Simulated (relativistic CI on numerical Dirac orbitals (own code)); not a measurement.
# Th LXXIX: computed level list

These numbers are calculated, not measured: Dirac-Coulomb-Breit CI, separate exchange-only KLI orbitals for each configuration, QED by a radiative potential, unscaled Slater integrals (own radial code, finite nucleus).

CI space (outside the closed core [Ne]): 3s2, 3s 3p, 3p2, 3s 3d, 3d2, 3p 3d, 3p 4s, 3d 4s, 3s 4s, 3s 4p, 3s 4d, 3s 4f, 3s 5s, 3s 5p, 4s2, 3s 5d, 3s 5f, 3s 5g, 3s 6s, 3s 6p, 3s 6d. Levels of other configurations are missing.

```csv
No.,Configuration,Term,J,E (Ry),%,Next component (%),Lifetime (s)
1,3s2,1S,0,0.000,99,,
2,3s 3p,3P°,0,14.278,100,,
3,3s 3p,3P°,1,15.850,70,30 1P°,3.10e-11
4,3p2,3P,0,33.869,68,32 1S,4.92e-12
5,3s 3p,3P°,2,84.516,100,,2.47e-10
6,3s 3p,1P°,1,88.054,69,30 3P°,6.02e-14
7,3p2,1D,2,102.202,49,24 3P,4.94e-13
8,3p2,3P,1,102.692,100,,8.30e-14
9,3s 3d,3D,1,104.630,100,,1.03e-13
10,3s 3d,3D,2,106.364,56,19 1D,5.22e-14
11,3s 3d,3D,3,119.672,100,,1.48e-12
12,3p 3d,3F°,2,119.901,75,20 1D°,1.26e-11
13,3s 3d,1D,2,121.268,66,32 3D,8.21e-13
14,3p 3d,3D°,1,123.398,51,31 1P°,7.99e-14
15,3p 3d,3P°,2,136.864,48,35 3D°,1.33e-12
16,3p 3d,3F°,3,137.222,48,30 1F°,1.72e-12
17,3p2,3P,2,173.542,65,34 1D,4.14e-14
18,3p2,1S,0,175.422,67,32 3P,4.19e-14
19,3p 3d,3D°,2,191.519,52,23 1D°,4.73e-14
20,3p 3d,3F°,3,192.439,51,37 1F°,5.02e-14
21,3p 3d,3P°,0,192.479,100,,4.60e-14
22,3p 3d,3P°,1,192.499,57,38 3D°,4.65e-14
23,3p 3d,3F°,4,205.469,100,,8.87e-14
24,3p 3d,3P°,2,206.556,44,43 1D°,7.89e-14
25,3p 3d,3D°,3,208.227,66,33 1F°,7.89e-14
26,3p 3d,1P°,1,209.471,63,26 3P°,7.34e-14
27,3d2,3F,2,210.617,71,25 1D,5.48e-14
28,3d2,3P,0,213.233,66,34 1S,5.10e-14
29,3d2,3F,3,225.255,100,,1.04e-13
30,3d2,3P,2,226.369,50,27 1D,9.78e-14
31,3d2,1G,4,226.633,75,25 3F,1.11e-13
32,3d2,3P,1,226.943,100,,9.54e-14
33,3d2,3F,4,240.715,75,25 1G,8.22e-13
34,3d2,1D,2,241.742,48,46 3P,6.97e-13
35,3d2,1S,0,244.371,65,34 3P,5.21e-13
36,3s 4s,3S,1,383.746,100,,5.39e-15
37,3s 4s,1S,0,385.272,100,,5.56e-15
38,3s 4p,3P°,0,391.132,100,,2.00e-14
39,3s 4p,3P°,1,391.261,67,33 1P°,6.31e-15
40,3p 4s,3P°,0,400.598,100,,7.22e-15
41,3p 4s,3P°,1,400.662,67,33 1P°,6.15e-15
42,3s 4p,3P°,2,419.697,100,,3.39e-14
43,3s 4p,1P°,1,420.143,67,33 3P°,8.25e-15
44,3s 4d,3D,1,426.988,100,,3.90e-15
45,3s 4d,3D,2,427.067,62,38 1D,3.91e-15
46,3s 4d,3D,3,433.439,100,,3.56e-15
47,3s 4d,1D,2,433.618,62,38 3D,3.58e-15
48,3s 4f,3F°,2,437.521,100,,1.67e-15
49,3s 4f,3F°,3,437.795,71,29 1F°,1.67e-15
50,3s 4f,3F°,4,440.313,100,,1.74e-15
51,3s 4f,1F°,3,440.907,71,29 3F°,1.75e-15
52,3p 4s,3P°,2,471.320,100,,8.14e-15
53,3p 4s,1P°,1,471.762,67,33 3P°,4.68e-15
54,3d 4s,3D,1,489.203,100,,5.37e-15
55,3d 4s,3D,2,489.321,61,39 1D,5.41e-15
56,3d 4s,3D,3,504.419,100,,5.59e-15
57,3d 4s,1D,2,504.649,61,39 3D,5.70e-15
58,3s 5s,3S,1,553.498,100,,6.85e-15
59,3s 5s,1S,0,554.045,100,,7.20e-15
60,3s 5p,3P°,0,557.127,100,,1.26e-14
61,3s 5p,3P°,1,557.171,67,33 1P°,7.26e-15
62,3s 5p,3P°,2,571.415,100,,2.58e-14
63,3s 5p,1P°,1,571.559,67,33 3P°,9.93e-15
64,3s 5d,3D,1,574.960,100,,5.16e-15
65,3s 5d,3D,2,575.001,62,38 1D,5.16e-15
66,3s 5d,3D,3,578.272,100,,4.89e-15
67,3s 5d,1D,2,578.366,62,38 3D,4.89e-15
68,3s 5f,3F°,2,580.296,100,,3.19e-15
69,3s 5f,3F°,3,580.389,66,34 1F°,3.18e-15
70,3s 5f,3F°,4,581.737,100,,3.34e-15
```

Energies count from the lowest computed level; ° marks odd parity; lifetimes are radiative, by E1, M1, E2, M2 decay to levels of this space only; some are left blank where a channel outside the calculation adds to the decay or the decay crosses a small, uncertain gap.

The mean weight of the leading LS term, summed over parents, in these 70 levels is 78 %, and that of the leading jj configuration (from the same eigenvectors) 99 %, so jj coupling describes them better and the LS labels are nominal.

At this charge energies of transitions that change n are usually good to better than 1 %, and those within a shell (Δn = 0) to a few per cent.

LS names give the leading component of a level, which can be under half, so a name can repeat, a term be missing and a line seem to break the LS rules.

Run time: the run behind this took 1 s of wall time on one thread (processor not recorded).
